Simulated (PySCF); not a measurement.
**Finite-field polarisability of Co²⁺ (cobalt, charge +2)**

[Ar] 3d7, high-spin 4F determinant. All numbers are calculated (PySCF 2.14, no relativity, point nucleus, in def2-TZVPPD). Frozen: [Ar]. Energy changes in a uniform field (μhartree):

```
axis  F (au)        HF       MP2      CCSD   CCSD(T)
   x  0.0093  -100.275  -109.711  -108.637  -109.893
   x  0.0186  -401.288  -439.124  -434.832  -439.878
   y  0.0093  -100.275  -109.711  -108.637  -109.893
   y  0.0186  -401.288  -439.124  -434.832  -439.878
   z  0.0093  -100.287  -109.729  -108.656  -109.913
   z  0.0186  -401.483  -439.420  -435.144  -440.212
```

(1) Derive α along x at CCSD(T) from the two fields.

(2) And the mean polarisability at each level?

Answers

(1) With ΔE = −αF²/2 − γF⁴/24, α = −(16 ΔE(F) − ΔE(2F))/(6F²) = 2.541 bohr³.

(2) HF 2.318, MP2 2.536, CCSD 2.512, CCSD(T) 2.541 bohr³.
